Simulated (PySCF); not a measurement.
Spectra and structures to be paired. The calculation used PySCF, TDDFT PBE0/def2-SVPD, vertical, gas phase, core orbitals frozen in the response. Geometries: PBE0-D3(BJ)/def2-SVP; one conformer of each isolated species. Triplets are in the Tamm–Dancoff approximation. Atoms past krypton carry core potentials; spin–orbit coupling is left out.

A. `O=C(O)C1COC1`
B. `[NH3]->[Mo](<-[NH3])(<-[NH3])(<-[C-]#[O+])(<-[C-]#[O+])<-[C-]#[O+]`
C. `O=C1OCCCO1`
D. `C[C@H]1COC(=O)O1`
E. `C=C[P@@](C)(=S)C(C)C`

Lowest singlet levels (six at most, fewer where fewer were computed) with oscillator strengths:

1. 7.13 eV (f 0.000); 7.97 eV (f 0.004); 8.08 eV (f 0.022); 8.26 eV (f 0.023); 8.50 eV (f 0.024); 8.55 eV (f 0.017); T1 6.60 eV
2. 6.91 eV (f 0.000); 7.71 eV (f 0.046); 7.80 eV (f 0.000); 8.18 eV (f 0.000); 8.39 eV (f 0.005); 8.46 eV (f 0.102); T1 6.45 eV
3. 2.83 eV (f 0.001 summed over 2 states); 2.97 eV (f 0.008); 3.20 eV (f 0.000); 3.29 eV (f 0.000); 3.30 eV (f 0.000 summed over 2 states); 3.52 eV (f 0.060 summed over 2 states) [of 10 roots; the last level is left out, as the window may have cut its degenerate partner]; T1 2.80 eV
4. 5.84 eV (f 0.001); 6.00 eV (f 0.000); 6.98 eV (f 0.009); 7.06 eV (f 0.001); 7.46 eV (f 0.003); 7.53 eV (f 0.063)
5. 4.44 eV (f 0.002); 4.46 eV (f 0.003); 5.63 eV (f 0.034); 5.72 eV (f 0.031); 6.18 eV (f 0.001); 6.28 eV (f 0.004); T1 4.19 eV

Problem. Which spectrum belongs to which structure?

Solution. 1 = D, 2 = C, 3 = B, 4 = A, 5 = E.
- A: S1 at 5.84 eV, HOMO-1→LUMO (96%); S1 has the pattern of n→π* at C=O; HOMO -7.57 and LUMO -0.35 eV.
- B: S1 at 2.83 eV, HOMO-1/HOMO→LUMO (99%); for S1 the Löwdin share of molybdenum is 53% in HOMO and 32% in LUMO; HOMO -4.78 and LUMO -1.01 eV.
- C: S1 at 6.91 eV, HOMO→LUMO+1 (50%), HOMO→LUMO (27%), HOMO→LUMO+4 (16%); Löwdin shares by element: HOMO oxygen 84%, carbon 10% or more; LUMO carbon 40% or more, hydrogen 11% or more (atoms not listed hold the other 49%); HOMO -8.44 and LUMO 0.16 eV; point group Cs, 3 of its 6 listed states under f = 0.0005.
- D: S1 at 7.13 eV, HOMO→LUMO+1 (52%), HOMO→LUMO+2 (31%); Löwdin shares by element: HOMO oxygen 84%, carbon 10% or more; LUMO carbon 40% or more, hydrogen 9% or more (atoms not listed hold the other 51%); HOMO -8.71 and LUMO 0.25 eV.
- E: S1 at 4.44 eV, HOMO-1→LUMO (69%), HOMO→LUMO (31%); Löwdin shares by element: HOMO sulfur 74%, phosphorus 13%, carbon 4% or more; LUMO carbon 69% or more, phosphorus 7%, hydrogen 6% or more (atoms not listed hold the other 19%); HOMO -6.30 and LUMO -0.78 eV.

A slash joins orbitals within 0.01 eV of each other, whose weights are summed (≥ marks a lower bound).

Time and hardware: 5 timed runs behind this (TDDFT PBE0/def2-SVPD; inputs of 13 to 21 atoms) took 54 s to 5 min of wall time each (median 2.4 min), on one thread of various Arm Neoverse and Intel Xeon processors (where recorded). Some hosts were shared with other jobs, which can slow a run.
